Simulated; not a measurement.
Harmonic frequencies (cm⁻¹) at PBE0-D4/def2-TZVP from the program: 63, 128, 136, 155, 256, 306, 321, 378, 398, 607, 659, 847, 934, 2202, 2217.

(1) Which molecule is it?
A. `FC1C=C1S`
B. `CC(=O)[SeH]`
C. `C1[SiH2][AsH]1`
D. `[F][Al]1[Zn][SiH2][Se]1`

Results:

(1) D.

Wall-clock times of runs on species here: PBE0-D4/def2-TZVP vibrational analysis (4 runs), 96 s to 3.9 min each. They ran on 2 to 4 threads of Arm Neoverse V1 or Arm Neoverse V2. Shared hosts; development build.
